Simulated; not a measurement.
Reaction (hydrogenolysis of a C–N bond): `NC[SiH](O)Br` + H₂ → `C[SiH](O)Br` + NH₃

Computed with an electronic-structure code on PBE0-D4/def2-TZVP structures; ΔE is electronic, products minus reactants. CCSD(T)/CBS adds triple-zeta CCSD(T) − MP2 to the extrapolated MP2 energy (def2 sets, frozen cores). This one scheme is used for every species. Functionals use def2-TZVPP. For Br outer-core shells are correlated without core-valence functions, which leaves a few kJ/mol of doubt a bond. Scalar relativity is left out up to krypton. Each species was taken in one conformer, which may not be the lowest.

**Question.** Is it downhill or uphill in electronic energy at CCSD(T)/CBS, and by how much? (An estimate is asked.)

**Answer.** The calculation gave: Downhill: ΔE = -27.9 kcal/mol.

**Question.** What do these levels give: r2SCAN-D4, PBE0, HF/def2-TZVPP, MP2/def2-TZVPP, CCSD/def2-TZVPP, MP2/def2-QZVPP? (Best estimate.)

**Answer.** The program gave: r2SCAN-D4 -27.0, PBE0 -28.1, HF/def2-TZVPP -31.8, MP2/def2-TZVPP -27.7, CCSD/def2-TZVPP -28.7, MP2/def2-QZVPP -27.9 kcal/mol.

Largest T1 diagnostic among the species: 0.009.

From PBE to PBE0 (25 % exact exchange), in def2-TZVPP and without D4, ΔE moves by −1.4 kcal/mol. In def2-TZVPP, CCSD(T) changes the Hartree–Fock value by +4.1 kcal/mol (the triples alone add +1.0 kcal/mol) and MP2 changes it by +4.1 kcal/mol. The D4 term adds +2.3 kcal/mol with B3LYP and +1.3 kcal/mol with PBE0; it sums over pairs of atoms, weighted by their polarisabilities, and B3LYP, whose exchange is more repulsive, gets the larger term.

B3LYP here is the variant with VWN-RPA as its local correlation; programs differ in this.

Wall-clock times of runs on species here (2 to 11 atoms): PBE0-D4/def2-TZVPP single point (4 runs), 0.05 to 6.5 s each; PBE0-D4/def2-TZVP vibrational analysis (3 runs), 0.15 to 45 s each. They ran on 2 to 4 threads of AMD EPYC 7R13 or AMD EPYC 9R45 (where recorded). Some hosts were shared, and the program was a development build.
